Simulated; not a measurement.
8 gas-phase steps of d-block species, written in SMILES but for small gases and atoms, in each of which the number of molecules stays (small partners taken up: none; given off: none). Reaction energies in kcal/mol, right side less left side, on B3LYP-D3(BJ)/def2-TZVP stationary points reached from drawn starts (curvature not checked).

```
row                                                                                                    step  B3LYP/def2-TZVPP  wB97M-V/def2-TZVPP
---  ------------------------------------------------------------------------------------------------------  ----------------  ------------------
1    2 [O]=[W]([F])([F])[F] (multiplicity 2) → [O]=[W]([F])([F])([F])[F] + [O]=[W]([F])[F] (multiplicity 3)              -9.2               -10.2
2                   Cl[Si](Cl)(Cl)Cl + [F][Ti]([Cl])([Cl])[Cl] → [Cl][Ti]([Cl])([Cl])[Cl] + F[Si](Cl)(Cl)Cl              -7.7                -6.2
3                [F][Mo]([F])([F])([F])([F])[F] + [SiH3][SiH3] → [F][MoH]([F])([F])([F])[F] + F[SiH2][SiH3]               2.0                 0.1
4                2 [O]=[Nb]([F])[F] (multiplicity 2) → [O]=[Nb]([F])([F])[F] + [O]=[Nb][F] (multiplicity 3)               4.6                 4.1
5                     [F][W]([F])([F])([F])([F])[F] + F[SiH](F)F → [F][WH]([F])([F])([F])[F] + F[Si](F)(F)F               8.4                 7.4
6          2 [O]=[Nb]([Cl])[Cl] (multiplicity 2) → [O]=[Nb]([Cl])([Cl])[Cl] + [O]=[Nb][Cl] (multiplicity 3)               9.5                   ?
7                   2 [I][Ti]([I])[I] (multiplicity 2) → [I][Ti]([I])([I])[I] + [I][Ti][I] (multiplicity 3)              13.5                13.8
8               2 [I][Ti][I] (multiplicity 3) → [I][Ti]([I])[I] (multiplicity 2) + [Ti][I] (multiplicity 4)              16.6                21.2
```

No zero-point or thermal terms; singlets are restricted closed shells; open shells are unrestricted; no spin–orbit coupling. The spin states of the d-block species are the ones drawn and need not be the lowest.

Codes used: the program with Gaussian orbitals. All values are computed, each at the level named. Elements past Kr take the def2 small-core potentials, without spin–orbit coupling.

The rows were drawn at random from the listed steps of this kind that kept their bonds on relaxing, hold no state known to be excited and show no strong spin contamination (nor T1 past 0.05 where coupled cluster ran); restricted singlets weren't searched for lower solutions, and sets that span under 5 kcal/mol aren't shown. They stand in the order of the third column.

Task: Fit a straight line y = a + b·x through the complete rows, with x the B3LYP/def2-TZVPP and y the wB97M-V/def2-TZVPP value, and use it for row 6. How does it compare with the computed value?

Result: Means over the 7 complete rows: x 4.03, y 4.31. Σ(x − x̄)(y − ȳ) = 639.36 and Σ(x − x̄)² = 583.85, so b = 1.095 and a = 4.31 − 1.095 × (4.03) = -0.10 kcal/mol. The residuals have rms 1.83 and median size 1.70 kcal/mol; without the fit y − x has mean 0.29 and median -0.50 kcal/mol. For row 6 the line gives -0.10 + 1.095 × (9.5) = 10.3 kcal/mol. The computed wB97M-V/def2-TZVPP value is 9.6 kcal/mol, 0.7 kcal/mol below the line. Taking y = x would miss by 0.1 kcal/mol, so here the line does no better than the cheap value itself. wB97M-V/def2-TZVPP is a functional with errors of its own, not an exact or measured value.
